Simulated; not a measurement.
Reactions of C3H10BN, SMILES `CCCBN`.

Calculated with an electronic-structure code (gas phase, PBE0-D4/def2-TZVP geometries, no zero-point term in ΔE). CCSD(T)/CBS adds triple-zeta CCSD(T) − MP2 to the extrapolated MP2 energy (def2 sets, frozen cores). This one scheme is used for every species. Functionals use def2-TZVPP. Elements past krypton have def2 core potentials. For Br, Ge, I outer-core shells are correlated without core-valence functions, which leaves a few kJ/mol of doubt a bond. Scalar relativity is left out up to krypton. One conformer a species, not always the lowest.

```tsv
reaction	r2SCAN-D4 (eV)	MP2/CBS(def2) (eV)	PBE0-D4 (eV)
`CCCBN` + disilane → `NB[SiH2][SiH3]` + propane	-0.02	0.05	-0.04
`CCCBN` + silanol → `NBO[SiH3]` + propane	-1.37	-1.33	-1.31
`CCCBN` + `BO` → `BOCCC` + `BN`	0.68	0.75	0.70
`CCCBN` + H₂ → `CBN` + ethane	-0.79	-0.71	-0.79
`CCCBN` + `[BH2][GeH2][Br]` → `[BH2][GeH2][BH]N` + `CCCBr`	1.24	1.24	1.25
`CCCBN` + `CC[NH][AlH2]` → `CCC[BH][AlH2]` + `CCNN`	4.45	4.65	4.29
`CCCBN` + `[SiH3][SiH2]I` → `NB[SiH2][SiH3]` + `CCCI`	1.29	1.37	1.29
`CCCBN` + `NC[SiH3]` → `NBC(N)[SiH3]` + propane	-0.19	-0.18	-0.18
`CCCBN` + `CCC(C)C` → `CCCC(C)C(C)C` + `BN`	0.38	0.30	0.38
`CCCBN` + CH₃NH₂ → `CNBN` + propane	-1.13	-1.10	-1.10
```

Give the CCSD(T)/CBS values in the same order. (Best estimate.)

The program gave: 0.02, -1.33, 0.69, -0.75, 1.21, 4.46, 1.29, -0.16, 0.32, -1.07 eV.

Largest T1 diagnostic: 0.014, for `NB[SiH2][SiH3]`.

Wall-clock times of runs on species here (2 to 26 atoms): PBE0-D4/def2-TZVPP single point (26 runs), 0.05 to 21 s each on 2 to 6 threads, plus one NVIDIA H100 GPU for 2 of the runs; PBE0-D4/def2-TZVP vibrational analysis (18 runs), 0.15 s to 3.7 min each on 2 to 4 threads. They ran on various AMD EPYC, Arm Neoverse and Intel Xeon processors (where recorded). Some hosts and some GPUs were shared, so the times are rough. The program was a development build.
